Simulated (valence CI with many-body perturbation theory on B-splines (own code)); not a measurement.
**Ds²⁷⁺: M1 decay**

Level of theory: configuration interaction combined with many-body perturbation theory (CI+MBPT): five valence electrons over a frozen Dirac-Fock core [Xe] 4f14 5d10, radial functions for each j: 7 s, 7 p, 7 d, 7 f, 4 g, 2 h, with the one-electron correlation potential Σ1, the two-electron term Σ2, the three-electron term Σ3, Breit, model QED; selected CI, second order for the rest, scaled by the run's own slope (own B-spline code, finite nucleus).

The last digits are not significant, and no measured levels were compared; by estimate large intervals hold to a few tenths of a per cent, small ones and those within an open d or f shell to about a per cent. Core correlation moves these levels by up to 25000 cm⁻¹, and in measured spectra 5 to 20 % of such shifts remained as error; rates that hang on mixing are uncertain with them. Among the levels kept, up to 390 cm⁻¹ of a level comes from second order outside the variational space, and about a tenth of that is noise between levels of different J, which matters for small intervals. The start configuration was taken from a lighter ion of the sequence.

Lines 51 to 81 of 81 in falling wavelength, among levels below 12.584 eV, chosen from the decays that carry over 1 % of a level's rate. Wavelengths and rates use the calculated energies. Weak lines are less certain than strong ones. Lines between different terms over intervals too small for the method are left out, as are lines whose strength nearly cancels. Where a level lies close to another of its J and parity, the split of strength between their lines is uncertain. The highest levels of a list are the least certain.

Levels are named by their leading jj configuration (3d3/2^4 stands for four electrons in 3d with j = 3/2), which in mixed levels can hold well under half, so a name can repeat and another be missing. Letters in brackets count levels of one name in rising energy.

| λ vac (nm) | Upper | Lower | Type | A (s⁻¹) | Branch % |
| --- | --- | --- | --- | --- | --- |
| 194.0 | (5f5/2^2 5f7/2 6s^2) J=11/2 | (5f5/2^3 6s^2) J=9/2 | M1 | 4.20e+03 | 99.0 |
| 193.0 | (5f5/2^2 5f7/2 6s^2) J=3/2 | (5f5/2^3 6s^2) J=3/2 | M1 | 1.37e+03 | 45.3 |
| 190.8 | (5f5/2^3 5f7/2 6s) J=9/2 [a] | (5f5/2^4 6s) J=7/2 | M1 | 2.97e+03 | 69.3 |
| 190.7 | (5f5/2^4 5f7/2) J=1/2 | (5f5/2^3 6s^2) J=3/2 | M1 | 7.31e+01 | 1.1 |
| 185.7 | (5f5/2^3 5f7/2 6s) J=7/2 [c] | (5f5/2^4 6s) J=5/2 | M1 | 2.52e+02 | 2.7 |
| 183.0 | (5f5/2^3 5f7/2 6s) J=3/2 [b] | (5f5/2^4 6s) J=5/2 | M1 | 1.71e+03 | 25.8 |
| 178.6 | (5f5/2^2 5f7/2 6s^2) J=5/2 | (5f5/2^5) J=5/2 | M1 | 5.41e+02 | 5.0 |
| 176.3 | (5f5/2^2 5f7/2 6s^2) J=3/2 | (5f5/2^5) J=5/2 | M1 | 4.28e+02 | 14.1 |
| 172.2 | (5f5/2^3 5f7/2 6s) J=9/2 [b] | (5f5/2^4 6s) J=9/2 | M1 | 2.34e+03 | 70.7 |
| 169.0 | (5f5/2^3 5f7/2 6s) J=3/2 [b] | (5f5/2^4 6s) J=3/2 | M1 | 2.13e+02 | 3.2 |
| 168.6 | (5f5/2^3 5f7/2 6s) J=5/2 [d] | (5f5/2^4 6s) J=5/2 | M1 | 1.46e+03 | 5.9 |
| 163.6 | (5f5/2^3 5f7/2 6s) J=7/2 [a] | (5f5/2^4 6s) J=7/2 | M1 | 2.59e+03 | 90.9 |
| 161.8 | (5f5/2^3 5f7/2 6s) J=11/2 [b] | (5f5/2^4 6s) J=9/2 | M1 | 8.37e+02 | 54.1 |
| 156.7 | (5f5/2^3 5f7/2 6s) J=5/2 [d] | (5f5/2^4 6s) J=3/2 | M1 | 2.47e+03 | 10.0 |
| 152.7 | (5f5/2^2 5f7/2 6s^2) J=9/2 | (5f5/2^3 6s^2) J=9/2 | M1 | 2.61e+03 | 16.1 |
| 149.9 | (5f5/2^3 5f7/2 6s) J=5/2 [a] | (5f5/2^4 6s) J=7/2 | M1 | 6.97e+02 | 31.5 |
| 148.5 | (5f5/2^3 5f7/2 6s) J=3/2 [c] | (5f5/2^4 6s) J=3/2 | M1 | 1.26e+03 | 4.8 |
| 143.3 | (5f5/2^3 5f7/2 6s) J=7/2 [c] | (5f5/2^4 6s) J=9/2 | M1 | 1.56e+03 | 16.4 |
| 140.6 | (5f5/2^3 5f7/2 6s) J=9/2 [b] | (5f5/2^4 6s) J=7/2 | M1 | 7.98e+02 | 24.1 |
| 139.0 | (5f5/2^3 5f7/2 6s) J=7/2 [b] | (5f5/2^4 6s) J=7/2 | M1 | 9.46e+01 | 2.8 |
| 134.9 | (5f5/2^3 5f7/2 6s) J=5/2 [b] | (5f5/2^4 6s) J=7/2 | M1 | 3.67e+01 | 2.0 |
| 132.0 | (5f5/2^2 5f7/2 6s^2) J=7/2 [a] | (5f5/2^3 6s^2) J=9/2 | M1 | 5.16e+02 | 1.1 |
| 131.8 | (5f5/2^3 5f7/2 6s) J=11/2 [c] | (5f5/2^4 6s) J=9/2 | M1 | 5.20e+01 | 1.6 |
| 122.4 | (5f5/2^3 5f7/2 6s) J=9/2 [c] | (5f5/2^4 6s) J=9/2 | M1 | 1.55e+02 | 6.4 |
| 120.8 | (5f5/2^3 5f7/2 6s) J=7/2 [c] | (5f5/2^4 6s) J=7/2 | M1 | 8.18e+02 | 8.6 |
| 120.6 | (5f5/2^4 5f7/2) J=9/2 | (5f5/2^3 6s^2) J=9/2 | M1 | 8.72e+01 | 1.7 |
| 120.5 | (5f5/2^3 5f7/2 6s) J=9/2 [d] | (5f5/2^4 6s) J=9/2 | M1 | 5.98e+01 | 3.7 |
| 114.9 | (5f5/2^2 5f7/2 6s^2) J=7/2 [b] | (5f5/2^3 6s^2) J=9/2 | M1 | 1.76e+02 | 1.4 |
| 113.7 | (5f5/2^4 5f7/2) J=11/2 | (5f5/2^3 6s^2) J=9/2 | M1 | 1.96e+02 | 1.5 |
| 105.6 | (5f5/2^3 5f7/2 6s) J=9/2 [c] | (5f5/2^4 6s) J=7/2 | M1 | 3.07e+02 | 12.7 |
| 104.1 | (5f5/2^3 5f7/2 6s) J=9/2 [d] | (5f5/2^4 6s) J=7/2 | M1 | 2.02e+02 | 12.3 |

Run time: the run behind this took 23 min on one thread of Intel Xeon at 2.3 GHz. The host was shared with other jobs, which can slow a run.
